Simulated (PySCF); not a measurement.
# A series of derivatives of C=CS[SiH2]SC

Parent skeleton `[CH2:1]=[CH:2][S:3][SiH2:4][S:5][CH3:6]`; one hydrogen on atom 6 is replaced by X. Hydrogens on one atom are averaged.

All values are calculated (PySCF 2.14.0 with density-fitted response routines): shielding tensors at PBE0/pcSseg-1 (GIAO), GFN2-xTB structure. Single conformer, relativity neglected, one averaged value for each set of equivalent atoms, no solvent model.

Referencing at the same level of theory: ¹³C (186.93 ppm), ²⁹Si (349.16 ppm), ¹H (31.72 ppm) vs TMS; ³³S (503.73 ppm) against CS2.

Parent (X = H): C1 122.5, C2 134.9, S3 -102.9, Si4 -6.9, S5 -221.9, C6 13.1, H(C1) 5.72, H(C2) 5.94, H(Si4) 5.38 ppm. Effects are Δδ = δ(X) − δ(H), positive for deshielding.

**Question.** Give Δδ (ppm) for X = CN, propynyl, CF3, CH3, ethynyl.

**Answer.** 
```tsv
X	SMILES	C1	C2	S3	Si4	S5	C6	H(C1)	H(C2)	H(Si4)
CN	C=CS[SiH2]SCC#N	-4.1	+2.5	+6.4	-7.8	+68.2	+2.1	-0.37	+0.40	+0.29
propynyl	C=CS[SiH2]SCC#CC	+1.0	+1.8	+20.6	-3.3	+94.2	+8.0	-0.01	+0.51	+0.12
CF3	C=CS[SiH2]SCC(F)(F)F	+1.6	+0.6	+16.3	+1.2	+68.0	+21.3	+0.10	+0.44	+0.03
CH3	C=CS[SiH2]SCC	-4.6	+2.7	+9.8	-16.7	+67.7	+15.6	-0.43	+0.39	+0.20
ethynyl	C#CCS[SiH2]SC=C	-5.1	+3.2	+16.2	-15.4	+93.5	+7.0	-0.44	+0.39	+0.17
```

**Question.** Which position responds most, and to which substituents?

**Answer.** S5: from +67.7 ppm with CH3 to +94.2 ppm with propynyl.

Cost: 6 timed runs behind this (PBE0/pcSseg-1 NMR shielding; inputs of 14 to 19 atoms) took 23 s to 2.4 min of wall time each (median 55 s), on one thread of various Arm Neoverse and Intel Xeon processors. The hosts were shared with other jobs, which can slow a run.
